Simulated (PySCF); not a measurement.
Bonding in `C1=CCCC(C2CCC2)=C1`

C₁₀H₁₄.
SMILES with atom numbers: `[CH:1]1=[CH:2][CH2:3][CH2:4][C:5]([CH:6]2[CH2:7][CH2:8][CH2:9]2)=[CH:10]1` (hydrogens: H11 on C1; H12 on C2; H13, H14 on C3; H15, H16 on C4; H17 on C6; H18, H19 on C7; H20, H21 on C8; H22, H23 on C9; H24 on C10)

Structure used (GFN2-xTB), in Å, numbered top down from 1:
```xyz
24
C10H14 angstrom
C     -2.1697   -1.6383    0.1499
C     -3.0576   -0.6535    0.2669
C     -2.6512    0.7667    0.0035
C     -1.1911    0.9918    0.3905
C     -0.3045   -0.1142   -0.1267
C      1.0980    0.2632   -0.4753
C      2.2076   -0.8042   -0.4346
C      3.1184    0.2018    0.2825
C      1.8959    1.0872    0.5602
C     -0.7924   -1.3549   -0.2052
H     -2.4510   -2.6710    0.2964
H     -4.0954   -0.8456    0.4950
H     -2.7874    0.9719   -1.0661
H     -3.2923    1.4591    0.5518
H     -1.1074    1.0123    1.4838
H     -0.8468    1.9581    0.0187
H      1.0913    0.7788   -1.4420
H      1.9451   -1.6453    0.2033
H      2.5549   -1.1785   -1.3951
H      3.6511   -0.1691    1.1558
H      3.8311    0.6743   -0.3909
H      1.5121    0.9579    1.5700
H      2.0092    2.1500    0.3553
H     -0.1797   -2.1788   -0.5391
```

Bond orders from the PBE0/pcSseg-1 density (PySCF). Isolated species at its GFN2-xTB geometry (one conformer only).

Q: Where do the orders between heavy atoms depart from those drawn in the SMILES?

A: The largest departure is 0.197, at C5–C10 (drawn double, 1.803).

Q: Set the Mayer orders of the bonds between heavy atoms beside their lengths.

A: 
```
  bond  drawn as  length (Å)  Mayer order
 C1–C2    double       1.331        1.843
 C2–C3    single       1.501        1.040
 C3–C4    single       1.527        1.053
 C4–C5    single       1.509        1.029
 C5–C6    single       1.494        1.011
 C6–C7    single       1.540        1.021
 C7–C8    single       1.535        1.044
 C8–C9    single       1.535        1.045
C5–C10    double       1.335        1.803
C10–C1    single       1.450        1.112
 C9–C6    single       1.545        0.996
```

By pair of heavy elements: C–C: lowest C9–C6 (0.996, 1.545 Å), highest C1–C2 (1.843, 1.331 Å); in 5 of the 55 pairs the longer bond (by over 0.003 Å) has the higher order (by 0.02 or more).

Q: And the bonds to hydrogen?

A: C–H: 0.91 to 0.96 (14 bonds).

Q: Sum the orders of all bonds at each heavy atom with more than one neighbour and set the sums beside the valence in the SMILES.

A: C1 3.916 (drawn 4), C2 3.848 (drawn 4), C3 3.967 (drawn 4), C4 3.946 (drawn 4), C5 3.843 (drawn 4), C6 3.934 (drawn 4), C7 3.960 (drawn 4), C8 3.999 (drawn 4), C9 3.942 (drawn 4), C10 3.872 (drawn 4). Orders between atoms that aren't bonded are not in these sums.

The Mayer order sums products of elements of PS (density times overlap matrix) between the two atoms' basis functions, so it depends on the basis set.

The run behind these numbers computed NMR shieldings as well. Hardware: one thread of an Arm Neoverse V1, shared host with 32 logical CPUs at a one-minute load of 11. Cost: 53 s wall, 1.1 GiB resident at most.
